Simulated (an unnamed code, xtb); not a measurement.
# Isomers of C3H5Br in order of energy

5 gas-phase structures of C3H5Br, found in a search over its isomers (lower ones may exist). Each was relaxed with GFN2-xTB; where two conformers were screened, the lower at r2SCAN-D4/def2-SVP is listed:

A. `C/C=C\Br`, a singlet
B. `C=C(C)Br`, a singlet
C. `C=CCBr`, a singlet
D. `C/C=C/Br`, a singlet
E. `BrC1CC1`, a singlet

Task: Make a reasoned guess at their ranking by r2SCAN-D4/def2-SVP single-point energy.

Result: Calculated order at r2SCAN-D4/def2-SVP: B (0.000), A (0.042), D (0.081), C (0.169), E (0.325) eV. Less than 1 kcal/mol parts B and A; A and D, so the order within those pairs means little.

Energies above the lowest of each column, in eV; the last columns are at B3LYP/6-31G* geometries (a dash: not run or not comparable):

| structure | GFN2-xTB | HF/STO-3G | r2SCAN-D4/def2-SVP | B3LYP/6-31G* | CCSD(T)/def2-SVP + ΔMP2/def2-TZVPP |
| --- | --- | --- | --- | --- | --- |
| B | 0.002 | 0.031 | 0.000 | 0.000 | 0.000 |
| A | 0.027 | 0.007 | 0.042 | 0.037 | 0.065 |
| D | 0.015 | 0.000 | 0.081 | 0.039 | 0.084 |
| C | 0.213 | 0.264 | 0.169 | 0.081 | 0.116 |
| E | 0.000 | 0.000 | 0.325 | 0.427 | – |

CCSD(T)/def2-SVP + ΔMP2/def2-TZVPP puts B lowest of those it was run on; HF/STO-3G picks D. Flexible structures stand in one conformer each, not always the lowest. Frequencies (B3LYP/6-31G*) were run for A, B, C, D alone. ΔMP2 is the change of the MP2 energy from the smaller to the larger basis.

Over these structures GFN2-xTB departs from r2SCAN-D4/def2-SVP by 0.101 eV on average once a common shift is removed. The r2SCAN-D4/def2-SVP energy: about 6 s on a shared host (unnamed code, xtb 6.7.1 (Pople sets with spherical d functions)).

Hardware for the timed runs behind this: one thread of AMD EPYC (Zen 3). The machines were shared with other jobs. The unnamed code was a development build.
